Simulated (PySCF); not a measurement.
Here is a job for PySCF.
```python
from pyscf import gto, scf, dft, solvent

mol = gto.M(
    atom='''
B    -0.50500940   -0.30371861   -0.36257489
H    -1.36125773   -0.81867646   -0.97732413
Cl   -0.33815679    1.38907437   -0.39373402
Cl    0.56676295   -1.25158792    0.55786334
''',
    basis='6-31+g*',
    verbose=3,
)

mf = dft.RKS(mol)
mf.xc = 'pbe0'
mf = mf.PCM()
mf.with_solvent.method = 'IEF-PCM'
mf.with_solvent.eps = 1.8819
mf.kernel()
mf.analyze()
```

Task: What does this run give for the dipole moment, HOMO energy, number of basis functions, total energy, HOMO-LUMO gap, nuclear repulsion energy?

Result: 
dipole moment: 0.55 D
HOMO energy: -9.27 eV
number of basis functions: 64
total energy: -945.5449 Eh
HOMO-LUMO gap: 7.68 eV
nuclear repulsion energy: 114.1797 Eh
